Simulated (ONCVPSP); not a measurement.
**PBE ONCV dataset for plutonium, fully relativistic all-electron reference.**

```json
{
  "Element": "plutonium",
  "Generator": "ONCVPSP 4.0.1",
  "Type": "optimised norm-conserving Vanderbilt (ONCV)",
  "Functional": "PBE",
  "Relativity": "fully relativistic",
  "Frozen core": "[Xe] 4f14 5d10",
  "Valence charge": "16",
  "Reference configuration": "5f6 6s2 6p6 7s1.5 (charge +0.5)",
  "Partial waves": "6s+7s: rc 2.60 bohr, ncon 5, nbas 10, qcut 4.8 1/bohr, 2 projectors; 6p: rc 1.85 bohr, ncon 4, nbas 7, qcut 4.6 1/bohr, 2 projectors, debl 1.9 Ha; d scattering state at 0.26 Ha: rc 2.40 bohr, ncon 4, nbas 7, qcut 4.2 1/bohr, 2 projectors, debl 1 Ha; 5f: rc 1.50 bohr, ncon 4, nbas 9, qcut 12.2 1/bohr, 3 projectors, debl 2.7 Ha",
  "Local potential": "polynomial inside 1.05 bohr (lpopt 5, dvloc0 -1 Ha)",
  "Core correction": "none"
}
```

Open shells are filled in proportion to 2j + 1.

In the d channel the program set the typed energies aside and used 0.050, 1.050 Ha (j = l + 1/2; the other j can differ).

Poles of the logarithmic derivatives, all-electron (AE) and pseudo (PS). Narrow ghost or core levels that the grid stepped over were put in at their known energies. s: poles at -1.8, 2.0 (AE) and -1.8, 2.0, 4.3 (PS) Ha. p3/2: poles at 1.1 (AE) and 1.1 (PS) Ha. p1/2: poles at 0.1 (AE) and -1.7, 0.1 (PS) Ha. d5/2: poles at 1.1 (AE) and 1.1 (PS) Ha. d3/2: poles at 1.0 (AE) and 1.0 (PS) Ha. f7/2: poles at 1.1 (AE) and 1.1 (PS) Ha. f5/2: poles at 1.0 (AE) and 1.0 (PS) Ha. Test radii: s 2.63, p3/2 1.87, p1/2 1.87, d5/2 2.44, d3/2 2.44, f7/2 1.52, f5/2 1.52 bohr.

* Cutoffs needed: 53 Ha and 60 Ha (the cutoffs (Ha) at which the residual kinetic energy of the hardest occupied pseudo-wave falls to 1 and 0.1 mHa per electron)
* Ghost test: ghosts flagged at negative energy: s at -295.0 eV, p3/2 at -110.7 eV, p1/2 at -46.2 eV; GHOST(+) flagged for d5/2 at 10.0 eV, d3/2 at 20.1 eV; a true bound ghost makes a file unfit for plane-wave use
* Largest excitation error: -33 meV (all-electron minus pseudo) for 5f5 6s2 6p6 6d1 7s1, out of 4 test configurations

Timing: the ONCVPSP run behind this took 16 s of wall time on one thread (processor not recorded).
